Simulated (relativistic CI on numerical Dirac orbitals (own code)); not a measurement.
Calculated at this level of theory: Dirac-Coulomb-Breit CI, orbitals from a KLI potential per configuration, model QED (radiative potential, 1s self-energy scaled to tabulated hydrogen-like ionisation energies), unscaled Slater integrals (own radial code, finite nucleus).

CI space (outside the closed core [Ar] 3d10): 4s²4p⁶4d¹⁰4f¹², 4s²4p⁶4d⁹4f¹³, 4s²4p⁶4d¹⁰4f¹¹5s, 4s²4p⁶4d⁸4f¹⁴, 4s²4p⁶4d¹⁰4f¹⁰5s², 4s²4p⁶4d¹⁰4f¹¹5p, 4s²4p⁵4d¹⁰4f¹³, 4s²4p⁶4d¹⁰4f¹⁰5s5p, 4s²4p⁶4d⁹4f¹²5s, 4s²4p⁶4d¹⁰4f¹¹5d, 4s²4p⁶4d⁹4f¹¹5s², 4s²4p⁶4d¹⁰4f¹⁰5p², 4s²4p⁶4d¹⁰4f¹⁰5s5d, 4s²4p⁴4d¹⁰4f¹⁴, 4s4p⁶4d¹⁰4f¹³, 4s²4p⁶4d⁸4f¹³5s, 4s²4p⁶4d¹⁰4f¹¹5f, 4s²4p⁶4d⁹4f¹²5p, 4s²4p⁵4d⁹4f¹⁴, 4s²4p⁶4d¹⁰4f¹¹6s, 4s²4p⁶4d¹⁰4f¹¹5g, 4s²4p⁶4d¹⁰4f¹¹6p, 4s²4p⁶4d⁸4f¹³5d, 4s²4p⁵4d¹⁰4f¹²5s, 4p⁶4d¹⁰4f¹⁴, 4s²4p⁶4d¹⁰4f¹¹6d, 4s4p⁶4d⁹4f¹⁴, 4s²4p⁶4d¹⁰4f¹¹7s, 4s²4p⁴4d¹⁰4f¹³5s, 4s4p⁵4d¹⁰4f¹⁴, 4s4p⁶4d¹⁰4f¹²5s, 4s4p⁵4d¹⁰4f¹³5s, 4p⁶4d¹⁰4f¹³5s, 4s4p⁶4d¹⁰4f¹²6s, 4p⁶4d¹⁰4f¹³5p. Levels of other configurations are missing.

At this charge energies of transitions that change n are usually good to better than 1 %, and those within a shell (Δn = 0) to a few per cent.

Outline of the computed level scheme of Sg XLIX. Lowest level of each configuration: 4s²4p⁶4d¹⁰4f¹² ³H6 at 0.000 eV; 4s²4p⁶4d¹⁰4f¹¹5s ⁵I°8 at 376.324 eV.

Some strong electric-dipole decays among the lowest 45 levels: 4s²4p⁶4d¹⁰4f¹¹5s ³D°1 → 4s²4p⁶4d¹⁰4f¹² ¹D2 (5.5e+07 s⁻¹); 4s²4p⁶4d¹⁰4f¹¹5s ³D°1 → 4s²4p⁶4d¹⁰4f¹² ³P0 (3.8e+07 s⁻¹); 4s²4p⁶4d¹⁰4f¹¹5s ³F°3 → 4s²4p⁶4d¹⁰4f¹² ¹D2 (3.0e+07 s⁻¹); 4s²4p⁶4d¹⁰4f¹¹5s ³P°2 → 4s²4p⁶4d¹⁰4f¹² ¹D2 (3.0e+07 s⁻¹); 4s²4p⁶4d¹⁰4f¹¹5s ³I°6 → 4s²4p⁶4d¹⁰4f¹² ³H5 (1.8e+07 s⁻¹); 4s²4p⁶4d¹⁰4f¹¹5s ³G°5 → 4s²4p⁶4d¹⁰4f¹² ³F4 (1.5e+07 s⁻¹); 4s²4p⁶4d¹⁰4f¹¹5s ³H°6 → 4s²4p⁶4d¹⁰4f¹² ³H6 (1.2e+07 s⁻¹); 4s²4p⁶4d¹⁰4f¹¹5s ³F°4 → 4s²4p⁶4d¹⁰4f¹² ¹G4 (9.8e+06 s⁻¹).

LS names give the leading component of a level, which can be under half, so a name can repeat, a term be missing and a line seem to break the LS rules.

Time and hardware: the run behind this needed 20 s on one thread (processor not recorded).
